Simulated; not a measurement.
Initial-state core-level shifts of the bohrium ion Bh2+ when its valence configuration changes from [Rn] 5f14 6d4 7s1. Calculated with a radial shooting solver on a logarithmic mesh with Libxc functionals: Dirac Kohn-Sham, BLYP, spin-unpolarised, spherical densities, finite nucleus; open shells fill j = l - 1/2 first; Fermi nuclear charge, rms radius 5.97 fm (estimated from 0.836 A^(1/3) + 0.57 fm). Shifts are changes of the shell-averaged eigenvalues in eV (positive: less bound); the change of the density at the nucleus, which sets a Mossbauer isomer shift, is in e/bohr^3, on a base of 2.245e+07.

[
 {"valence": "5f12 6d4 7s1 7p2", "2s": "-22.125", "4s": "-23.128", "5s": "-22.231", "6p": "-12.158", "density at nucleus": "+1778"},
 {"valence": "5f11.5 6d4.5 7s1 7p2", "2s": "-26.282", "4s": "-27.554", "5s": "-26.387", "6p": "-13.794", "density at nucleus": "+2096"},
 {"valence": "5f14 6d4 7p1", "2s": "-1.066", "4s": "-1.076", "5s": "-1.074", "6p": "-1.020", "density at nucleus": "-909"},
 {"valence": "5f13.5 6d4.5 7s1", "2s": "-3.896", "4s": "-4.151", "5s": "-3.968", "6p": "-1.681", "density at nucleus": "+285"},
 {"valence": "5f14 6d5", "2s": "+1.708", "4s": "+1.694", "5s": "+1.691", "6p": "+1.560", "density at nucleus": "-1087"},
 {"valence": "5f14 6d4.5 7s0.5", "2s": "+0.870", "4s": "+0.862", "5s": "+0.860", "6p": "+0.792", "density at nucleus": "-553"},
 {"valence": "5f11 6d4.5 7s1 7p2.5", "2s": "-32.737", "4s": "-34.255", "5s": "-32.774", "6p": "-17.405", "density at nucleus": "+2521"},
 {"valence": "5f12 6d4.5 7p2.5", "2s": "-22.111", "4s": "-23.134", "5s": "-22.247", "6p": "-12.260", "density at nucleus": "+442"},
 {"valence": "5f14 6d4.5 7p0.5", "2s": "+0.338", "4s": "+0.325", "5s": "+0.324", "6p": "+0.280", "density at nucleus": "-1000"}
]

Timing: 10 timed runs behind this took 0.19 to 0.2 s of wall time each (median 0.2 s), on one thread of Arm Neoverse V2. The hosts were shared with other jobs, which can slow a run.
